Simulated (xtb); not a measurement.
xtb input (GFN2-xTB):

```bash
xtb mol.xyz --gfn 2 --ohess tight --chrg -1 --uhf 0
```
mol.xyz:
```
10

N      2.26908392    -0.80334846     0.01400720
C      0.95473106    -0.68522123    -0.01216597
C      0.00950014    -1.75719011     0.10599503
C     -1.36863166    -1.39921066     0.08794514
C     -1.69189229    -0.07070966     0.06215927
Se    -0.08793350     0.97652841    -0.06850608
H      2.69839633     0.14620503    -0.01445667
H      0.33262148    -2.76959827     0.10397935
H     -2.08359964    -2.10648085     0.16684931
H     -2.62006581     0.40895853     0.02327269
```

Output:

```
           -------------------------------------------------
          |                Calculation Setup                |
           -------------------------------------------------

           -------------------------------------------------
          |                 G F N 2 - x T B                 |
           -------------------------------------------------

        Reference                      10.1021/acs.jctc.8b01176
      * Hamiltonian:
        H0-scaling (s, p, d)           1.850000    2.230000    2.230000
        zeta-weighting                 0.500000
      * Dispersion:
        s8                             2.700000
        a1                             0.520000
        a2                             5.000000
        s9                             5.000000
      * Repulsion:
        kExp                           1.500000    1.000000
        rExp                           1.000000
      * Coulomb:
        alpha                          2.000000
        third order                    shell-resolved
        anisotropic                    true
        a3                             3.000000
        a5                             4.000000
        cn-shift                       1.200000
        cn-exp                         4.000000
        max-rad                        5.000000

          ...................................................
          :                      SETUP                      :
          :.................................................:
          :  # basis functions                  34          :
          :  # atomic orbitals                  33          :
          :  # shells                           17          :
          :  # electrons                        32          :
          :  max. iterations                   250          :
          :  Hamiltonian                  GFN2-xTB          :
          :  restarted?                      false          :
          :  GBSA solvation                  false          :
          :  PC potential                    false          :
          :  electronic temp.          300.0000000     K    :
          :  accuracy                    1.0000000          :
          :  -> integral cutoff          0.2500000E+02      :
          :  -> integral neglect         0.1000000E-07      :
          :  -> SCF convergence          0.1000000E-05 Eh   :
          :  -> wf. convergence          0.1000000E-03 e    :
          :  Broyden damping             0.4000000          :
          :  net charge                         -1          :
          :  unpaired electrons                  0          :
          ...................................................

 iter      E             dE          RMSdq      gap      omega  full diag
   1    -17.0281598 -0.170282E+02  0.500E+00    2.20       0.0  T
   2    -17.0657336 -0.375738E-01  0.295E+00    2.42       1.0  T
   3    -17.0689813 -0.324767E-02  0.162E+00    2.65       1.0  T
   4    -17.0658272  0.315413E-02  0.101E+00    2.48       1.0  T
   5    -17.0715059 -0.567876E-02  0.323E-01    2.53       1.0  T
   6    -17.0720680 -0.562126E-03  0.142E-01    2.55       1.0  T
[...]

     #   Z          #   Z                                           value/Å
     1   7 N        2   6 C                                       1.2719930
     2   6 C        3   6 C                                       1.3840268
     3   6 C        4   6 C                                       1.4008123 (max)
     4   6 C        5   6 C                                       1.3567439
     3   6 C        8   1 H                                       1.0800672
     4   6 C        9   1 H                                       1.0858788
     5   6 C       10   1 H                                       1.0767439 (min)

 * 3 distinct bonds (by element types)

   Z      Z             #   av. dist./Å        max./Å        min./Å
   1 H    6 C           3     1.0808966     1.0858788     1.0767439
   6 C    6 C           3     1.3805277     1.4008123     1.3567439
   6 C    7 N           1     1.2719930     1.2719930     1.2719930

           -------------------------------------------------
          |               Frequency Printout                |
           -------------------------------------------------
 projected vibrational frequencies (cm⁻¹)
eigval :       -0.00    -0.00    -0.00    -0.00     0.00     0.00
eigval :      170.66   248.73   266.81   379.82   414.23   451.83
eigval :      513.60   577.12   616.06   662.89   759.57   837.40
eigval :     1041.93  1066.94  1091.27  1140.50  1243.85  1388.18
eigval :     1530.72  1702.55  2986.27  3053.04  3066.55  3395.06
 reduced masses (amu)
   1: 22.06   2: 38.40   3: 44.32   4: 26.34   5: 60.59   6: 26.45   7: 14.27   8: 37.97
   9:  9.80  10: 24.34  11:  5.63  12: 12.41  13:  6.45  14:  6.87  15: 17.78  16:  2.35
  17: 11.22  18:  3.06  19:  6.65  20:  2.07  21:  3.55  22:  5.66  23:  5.64  24: 10.46
  25: 11.39  26: 12.01  27:  1.79  28:  1.82  29:  1.87  30:  1.89
 IR intensities (km·mol⁻¹)
   1:  0.22   2:  6.81   3:  4.20   4:  3.63   5:  5.26   6:  2.45   7:  0.72   8: 23.50
   9:  8.58  10:  4.24  11:104.10  12: 40.59  13:  2.62  14:  0.10  15:  8.98  16:  2.49
  17:  8.76  18:  0.15  19:  9.86  20: 32.12  21:262.15  22:334.81  23: 73.15  24: 16.21
  25:179.67  26:685.88  27:163.42  28:160.28  29: 93.56  30: 45.34
 Raman intensities (Ä⁴*amu⁻¹)
   1:  0.00   2:  0.00   3:  0.00   4:  0.00   5:  0.00   6:  0.00   7:  0.00   8:  0.00
   9:  0.00  10:  0.00  11:  0.00  12:  0.00  13:  0.00  14:  0.00  15:  0.00  16:  0.00
  17:  0.00  18:  0.00  19:  0.00  20:  0.00  21:  0.00  22:  0.00  23:  0.00  24:  0.00
  25:  0.00  26:  0.00  27:  0.00  28:  0.00  29:  0.00  30:  0.00
 output can be read by thermo (or use thermo option).
 writing <g98.out> molden fake output.
 recommended (thermochemical) frequency scaling factor: 1.0
           -------------------------------------------------
          |             Thermodynamic Functions             |
           -------------------------------------------------

cs  symmetry found (for desy threshold:  0.10E+00) used in thermo

          ...................................................
          :                      SETUP                      :
          :.................................................:
          :  # frequencies                          24      :
          :  # imaginary freq.                       0      :
          :  linear?                             false      :
          :  only rotor calc.                    false      :
          :  symmetry                               cs      :
Note: The following floating-point exceptions are signalling: IEEE_UNDERFLOW_FLAG IEEE_DENORMAL
normal termination of xtb
          :  rotational number                       1      :
          :  scaling factor                  1.0000000      :
          :  rotor cutoff                   50.0000000 cm⁻¹ :
          :  imag. cutoff                  -20.0000000 cm⁻¹ :
          :.................................................:

    mode    ω/cm⁻¹     T·S(HO)/kcal·mol⁻¹    T·S(FR)/kcal·mol⁻¹   T·S(vib)
   ------------------------------------------------------------------------
       1    170.66    -0.72396 ( 99.27%)    -0.69273 (  0.73%)    -0.72373
       2    248.73    -0.51864 ( 99.84%)    -0.58118 (  0.16%)    -0.51874
       3    266.81    -0.48204 ( 99.88%)    -0.56040 (  0.12%)    -0.48213
   ------------------------------------------------------------------------

   temp. (K)  partition function   enthalpy   heat capacity  entropy
                                   cal/mol     cal/K/mol   cal/K/mol   J/K/mol
 298.15  VIB   7.49                 2138.958     16.759     11.177
         ROT  0.223E+06              888.752      2.981     27.455
         INT  0.167E+07             3027.710     19.740     38.632
         TR   0.169E+28             1481.254      4.968     40.808
         TOT                        4508.9639    24.7084    79.4401   332.3776

       T/K    H(0)-H(T)+PV         H(T)/Eh          T*S/Eh         G(T)/Eh
   ------------------------------------------------------------------------
    298.15    0.718549E-02    0.723539E-01    0.377446E-01    0.346093E-01
   ------------------------------------------------------------------------

         :::::::::::::::::::::::::::::::::::::::::::::::::::::
         ::                  THERMODYNAMIC                  ::
         :::::::::::::::::::::::::::::::::::::::::::::::::::::
         :: total free energy         -16.828078857105 Eh   ::
         ::.................................................::
         :: total energy              -16.862688158063 Eh   ::
         :: zero point energy           0.065168386754 Eh   ::
         :: G(RRHO) w/o ZPVE           -0.030559085797 Eh   ::
         :: G(RRHO) contrib.            0.034609300958 Eh   ::
         :::::::::::::::::::::::::::::::::::::::::::::::::::::

optimized geometry written to: xtbopt.xyz

           -------------------------------------------------
          | TOTAL ENERGY              -16.862688158063 Eh   |
          | TOTAL ENTHALPY            -16.790334280024 Eh   |
          | TOTAL FREE ENERGY         -16.828078857105 Eh   |
          | GRADIENT NORM               0.000186450500 Eh/α |
          | HOMO-LUMO GAP               2.432987461449 eV   |
           -------------------------------------------------

------------------------------------------------------------------------
------------------------------------------------------------------------
 total:
 SCF:
 ANC optimizer:
 analytical hessian:
```

It need not be the lowest isomer of its formula. Whether it binds its extra electron was not tested at this geometry.
